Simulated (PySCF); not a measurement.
Predicted microwave data (PBE0/pcSseg-1 in PySCF (dipole) on a GFN2-xTB geometry, gas phase) for one isomer of C7H13ClSi:

| Item | Value |
| --- | --- |
| Rotational constants | A = 1959, B = 657.4, C = 614.8 MHz |
| Dipole components | \|μa\| = 1.76 D, \|μb\| = 0.48 D, \|μc\| = 1.04 D |
| Inertial defect | -204.74 u·Å² |
| κ | -0.94 |

Task: Which structure is it? (One computed conformer of each.)
A. `[CH3:1][C@@H:2]1[CH2:3][SiH2:4][CH2:5]/[C:6](=[CH:7]/[Cl:8])[CH2:9]1` with C1–C2–C3–Si4 -178°, C2–C3–Si4–C5 43°, C3–Si4–C5–C6 -43°, Si4–C5–C6–C7 -115°
B. `[CH2:1]=[C:2]([CH2:3][Cl:4])[C@@H:5]1[CH2:6][CH2:7][CH2:8][SiH2:9]1` with C1–C2–C3–Cl4 -109°, C1–C2–C5–C6 10°, C2–C5–C6–C7 -168°, C5–C6–C7–C8 54°, C6–C7–C8–Si9 -38°, C7–C8–Si9–C5 11°
C. `[CH3:1][C@H:2]1[CH2:3][CH2:4][SiH2:5]/[C:6](=[CH:7]\[Cl:8])[CH2:9]1` with C1–C2–C3–C4 -168°, C2–C3–C4–Si5 -57°, C3–C4–Si5–C6 40°, C4–Si5–C6–C7 139°
D. `[Cl:1][Si@H:2]([CH2:3][CH:4]1[CH2:5][CH2:6]1)[CH:7]1[CH2:8][CH2:9]1` with Cl1–Si2–C3–C4 180°, Si2–C3–C4–C5 -154°, Cl1–Si2–C7–C8 -150°
E. `[CH3:1][SiH:2]([CH3:3])[CH2:4][CH2:5][C:6]#[C:7][CH2:8][Cl:9]` with C1–Si2–C4–C5 179°, Si2–C4–C5–C6 -177°

Result: B. It is C=C(CCl)[C@@H]1CCC[SiH2]1, a near-prolate asymmetric top, point group C1. The candidates at the same level (rigid rotor, commonest isotopes):

```
                     SMILES  A (MHz)  B (MHz)  C (MHz)  μa (D)  μb (D)  μc (D)  Δ (u·Å²)  point group                        rotor
      Cl[Si@H](CC1CC1)C1CC1     1408    752.9    531.0    1.28    1.70    0.33    -78.50           C1               asymmetric top
  C=C(CCl)[C@@H]1CCC[SiH2]1     1959    657.4    614.8    1.76    0.48    1.04   -204.74           C1  near-prolate asymmetric top
          C[SiH](C)CCC#CCCl     3130    293.0    280.0    2.10    0.97    1.50    -80.96           C1  near-prolate asymmetric top
C[C@@H]1C[SiH2]C/C(=C/Cl)C1     1548    822.0    592.3    1.81    0.20    0.46    -88.15           C1               asymmetric top
 C[C@H]1CC[SiH2]/C(=C\Cl)C1     2001    693.6    547.8    2.13    0.51    0.05    -58.71           C1               asymmetric top
```

`Cl[Si@H](CC1CC1)C1CC1` has A 28 % too low; `C[C@@H]1C[SiH2]C/C(=C/Cl)C1` has B 25 % too high; `C[SiH](C)CCC#CCCl` has A 60 % too high; `C[C@H]1CC[SiH2]/C(=C\Cl)C1` has C 11 % too low. No structure here is proved a minimum.

Run times: 5 timed runs behind this (PBE0/pcSseg-1 NMR shielding; inputs of 22 atoms) took 52 s to 1.8 min of wall time each (median 57 s), on one thread of various Arm Neoverse and Intel Xeon processors. The hosts were shared with other jobs.
